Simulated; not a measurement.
Reactions of GaH7OSi2, SMILES `O[SiH]([SiH3])[GaH2]`.

Program: an electronic-structure code. Geometries: PBE0-D4/def2-TZVP. ΔE: electronic, gas phase. CCSD(T)/CBS is the MP2 limit (def2-TZVPP, def2-QZVPP) plus CCSD(T) − MP2 in def2-TZVPP, frozen cores. This one scheme is used for every species. DFT in def2-TZVPP. For Ga, Se outer-core shells are correlated without core-valence functions, which leaves a few kJ/mol of doubt a bond. Scalar relativity is left out up to krypton. Each species was taken in one conformer, which may not be the lowest. Close contacts that the SMILES don't draw, and that count in the energies: Ga···O 2.10 Å in `[CH3][Al]([OH])[Se][GaH2]`.

| reaction | PBE-D4 (kcal/mol) | CCSD/CBS(def2) (kcal/mol) | PBE0-D4 (kcal/mol) | ωB97X-V (kcal/mol) |
| --- | --- | --- | --- | --- |
| `O[SiH]([SiH3])[GaH2]` + `C#C` → `C#[C][GaH2]` + `O[SiH2][SiH3]` | -3.4 | -7.2 | -4.5 | -7.2 |
| `O[SiH]([SiH3])[GaH2]` + H₂O → `[OH][GaH2]` + `O[SiH2][SiH3]` | -10.2 | -13.1 | -10.2 | -14.4 |
| `O[SiH]([SiH3])[GaH2]` + HCl → `O[SiH]([SiH3])Cl` + `[GaH3]` | -19.5 | -22.9 | -21.1 | -24.0 |
| `O[SiH]([SiH3])[GaH2]` + H₂S → `O[SiH]([SiH3])S` + `[GaH3]` | -10.8 | -12.5 | -11.8 | -13.5 |
| `O[SiH]([SiH3])[GaH2]` + `CCl` → `O[SiH]([SiH3])CCl` + `[GaH3]` | 5.9 | 3.6 | 5.1 | 2.6 |
| `O[SiH]([SiH3])[GaH2]` + `CC(O)(F)[SeH]` → `OC(F)([SiH3])[SeH]` + `C[SiH](O)[GaH2]` | 6.0 | 3.8 | 6.2 | 4.3 |
| `O[SiH]([SiH3])[GaH2]` + `[CH3][Al]([OH])[SeH]` → `[CH3][Al]([OH])[Se][GaH2]` + `O[SiH2][SiH3]` | -29.3 | -33.5 | -32.0 | -33.2 |
| `O[SiH]([SiH3])[GaH2]` + H₂Se → `[GaH2][SeH]` + `O[SiH2][SiH3]` | -22.3 | -25.4 | -23.5 | -24.7 |

Task: Give the CCSD(T)/CBS values in the same order. (An estimate is asked.)

Result: Computed: -7.0, -12.8, -22.4, -12.5, 3.6, 3.8, -33.9, -25.2 kcal/mol.

Largest T1 diagnostic: 0.015, for `[OH][GaH2]`.

Wall-clock times of runs on species here (2 to 12 atoms): PBE-D4/def2-TZVPP single point (20 runs), 0.2 to 9 s each on 2 to 4 threads, plus one NVIDIA H100 GPU for one of the runs; PBE0-D4/def2-TZVP vibrational analysis (18 runs), 0.8 s to 4.6 min each on 2 to 4 threads, plus one NVIDIA H100 GPU for one of the runs. They ran on various AMD EPYC and Arm Neoverse processors (where recorded). Some hosts and some GPUs were shared with other jobs. The program was a development build.
